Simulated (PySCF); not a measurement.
**Nuclear quadrupole coupling in `CC#CC1(S)CC1`**

Species: C₆H₈S.
Cartesian coordinates in Å at the GFN2-xTB level; atoms count from 1:
```xyz
15
C6H8S angstrom
C      3.0037   -0.6158   -0.0088
C      1.6072   -0.2543   -0.0865
C      0.4396    0.0200   -0.1444
C     -0.9268    0.4149   -0.2288
S     -1.1730    2.0067   -1.0862
C     -2.0063   -0.6097   -0.4411
C     -1.8866    0.0783    0.8819
H      3.1536   -1.3612    0.7721
H      3.6015    0.2652    0.2240
H      3.3362   -1.0280   -0.9612
H     -0.4908    2.7361   -0.2039
H     -2.8287   -0.3367   -1.0849
H     -1.7058   -1.6440   -0.5184
H     -2.6298    0.8167    1.1432
H     -1.4982   -0.4801    1.7211
```

Field gradients from the PBE0/pcSseg-1 density (PySCF, non-relativistic), principal values in atomic units, ordered |Vxx| ≤ |Vyy| ≤ |Vzz|:

| atom | Vxx | Vyy | Vzz |
| --- | --- | --- | --- |
| S5 | 0.5586 | 2.4417 | -3.0004 |

Q: Find the asymmetry η = (Vxx − Vyy)/Vzz and the couplings χ = eQV/h (234.96 MHz × Q in barn × V in au), with Q(33S) = −0.0678 b.

A: 
```tsv
atom	environment	nucleus	η	χzz (MHz)	χxx (MHz)	χyy (MHz)
S5	thiol sulfur	33S	0.63	47.80	-8.90	-38.90
```

The tensor is traceless: Vxx + Vyy + Vzz = 0.

Q: What is Vzz at S5 in SI units (1 au = 9.71736 × 10²¹ V/m²)?

A: -3.0004 au = -29.155 × 10²¹ V/m².

Q: What couplings would deuterons (Q(2H) = 0.00286 b) have in place of the hydrogens, at this geometry?

A: 
```
atom  bonded to  bond length (Å)  Vzz (au)     η  χzz (kHz)
  H8         C1            1.090    0.3089  0.02        208
  H9         C1            1.090    0.3088  0.02        207
 H10         C1            1.090    0.3086  0.02        207
 H11         S5            1.333    0.2450  0.17        165
 H12         C6            1.080    0.3285  0.06        221
 H13         C6            1.080    0.3283  0.06        221
 H14         C7            1.080    0.3281  0.06        221
 H15         C7            1.080    0.3281  0.07        221
```

Isolated species at its GFN2-xTB geometry (one conformer only). GFN2-xTB frequencies show an imaginary mode (24i cm⁻¹), so this geometry is no minimum at that level. GFN2-xTB bond lengths can be off by several hundredths of an ångström, more for odd bonds, and the gradients follow them. With a basis this small, the couplings can be 20 % off.

The run behind these numbers computed NMR shieldings as well. The run took 15 s of wall time on an Arm Neoverse V2 with one thread, shared host with 32 logical CPUs at a one-minute load of 5.5, and the process peaked at 0.74 GiB of memory.
